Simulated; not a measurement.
An input meant for C₁₀H₁₈O₄RuSi₂⁺, that is cis-Ru(SiMe3)2(CO)4 with one electron fewer (charge 1, doublet).

```yaml
crystal:
  periodic: [false, false, false]
  atoms:
    - {symbol: C, position_ang: [-0.942688, 1.772269, 2.195548]}
    - {symbol: C, position_ang: [-2.818450, -0.652246, 2.132565]}
    - {symbol: C, position_ang: [0.181335, -1.092411, 2.293213]}
    - {symbol: C, position_ang: [-1.057401, -0.160205, -3.057139]}
    - {symbol: C, position_ang: [2.221652, -1.733660, -0.875118]}
    - {symbol: C, position_ang: [2.075727, 0.563794, -2.892826]}
    - {symbol: C, position_ang: [2.266153, 1.197321, 0.073009]}
    - {symbol: C, position_ang: [-3.077028, 0.081627, -0.999114]}
    - {symbol: C, position_ang: [-0.776904, 1.859023, -0.979948]}
    - {symbol: C, position_ang: [-0.950790, -1.888977, -0.716642]}
    - {symbol: O, position_ang: [-1.021785, -0.259926, -4.210505]}
    - {symbol: O, position_ang: [-4.231022, 0.161119, -0.938885]}
    - {symbol: O, position_ang: [-0.527453, 2.988412, -0.879601]}
    - {symbol: O, position_ang: [-0.820829, -3.008800, -0.438791]}
    - {symbol: Ru, position_ang: [-1.151814, -0.021551, -1.131593]}
    - {symbol: Si, position_ang: [-1.150840, 0.014136, 1.506880]}
    - {symbol: Si, position_ang: [1.488028, -0.007412, -1.176848]}
    - {symbol: H, position_ang: [-0.986298, 1.728863, 3.304782]}
    - {symbol: H, position_ang: [-1.754593, 2.442878, 1.849002]}
    - {symbol: H, position_ang: [0.023973, 2.230302, 1.908484]}
    - {symbol: H, position_ang: [-3.668659, -0.009912, 1.827792]}
    - {symbol: H, position_ang: [-3.014006, -1.677930, 1.758521]}
    - {symbol: H, position_ang: [-2.805041, -0.693167, 3.242794]}
    - {symbol: H, position_ang: [0.049826, -2.156085, 2.011415]}
    - {symbol: H, position_ang: [1.212531, -0.791287, 2.026429]}
    - {symbol: H, position_ang: [0.084459, -1.021449, 3.397773]}
    - {symbol: H, position_ang: [3.328829, -1.663998, -0.934979]}
    - {symbol: H, position_ang: [1.884584, -2.457766, -1.643851]}
    - {symbol: H, position_ang: [1.957652, -2.143257, 0.119059]}
    - {symbol: H, position_ang: [1.772425, -0.139011, -3.694410]}
    - {symbol: H, position_ang: [1.677709, 1.566704, -3.149267]}
    - {symbol: H, position_ang: [3.185008, 0.626951, -2.899153]}
    - {symbol: H, position_ang: [1.976829, 2.246387, -0.136500]}
    - {symbol: H, position_ang: [1.997383, 0.971749, 1.123054]}
    - {symbol: H, position_ang: [3.371499, 1.127507, -0.015167]}
basis:
  gaussian: {orbitals: STO-3G}
total_charge: 1
magnetization: {spin_polarized: true, initial_magnetization: 1}
hamiltonian: {xc: {name: HF}}
correlation: {method: mp2, frozen_orbitals: {C: 9}}
```

```sh
$ dft run in.yaml --threads 2 --pin off --events-out ev --progress --plain --max-ram 22528MiB --backend cuda --devices 0, --max-vram 18GiB
```

Shortened log:

```
Functional definition: HF
Error: "frozen_orbitals" has no count for O
```

In this input frozen orbitals are typed for one element alone, and the program wants a count for each (the count typed has to fit that element's core, too). The input was rejected before any iteration.

The calculation behind this (35 atoms in its input) lasted 1.2 s of wall time on one NVIDIA H100 GPU, with 2 threads of AMD EPYC 7R13. The host and GPU were shared, and the program was a development build.
